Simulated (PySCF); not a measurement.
C2H4NO, SMILES C[N]C=O (connectivity only; charge and spin as stated), charge -1, multiplicity 1. Atoms are numbered in the order given.

```xyz
8

C     -0.3672     1.4178     0.0000
N      0.7540     0.5055     0.0000
C      0.4618    -0.7781     0.0000
O     -0.6519    -1.3810     0.0000
H     -0.3331     2.0877    -0.8851
H     -0.3331     2.0877     0.8851
H     -1.3525     0.9125     0.0000
H      1.3874    -1.4169     0.0000
```
Charge -1, spin multiplicity 1.

The structure is a stationary point at B3LYP-D3(BJ)/def2-SVPD. A frequency run showed that this geometry is not a minimum. The spin state was assumed, not searched. The isomer is the one that the SMILES or the coordinates give; other isomers of the formula were not compared. Other conformers were not sampled.

Level of theory: ωB97X/def2-TZVPD run with PySCF.

Mulliken values depend strongly on the basis, most of all with diffuse functions as here. ESP charges are fitted to the potential on shells at 1.4 to 2.0 van der Waals radii. Atomic charges (e):

```csv
atom,IAO,Mulliken,meta-Löwdin,ESP fit
C1,___,-0.62,-0.23,0.43
N2,___,-0.53,-0.52,-1.00
C3,0.27,0.02,0.24,0.80
O4,-0.73,-0.71,-0.71,-0.84
H5,___,0.18,0.06,-0.09
H6,___,0.18,0.06,-0.09
H7,___,0.25,0.08,-0.07
H8,0.04,0.23,0.01,-0.15
```

Problem. Complete the blanks. (Estimate from the structure and the level; the computed values follow.)

Solution. 
- C1, IAO: -0.28
- N2, IAO: -0.59
- H5, IAO: 0.09
- H6, IAO: 0.09
- H7, IAO: 0.11
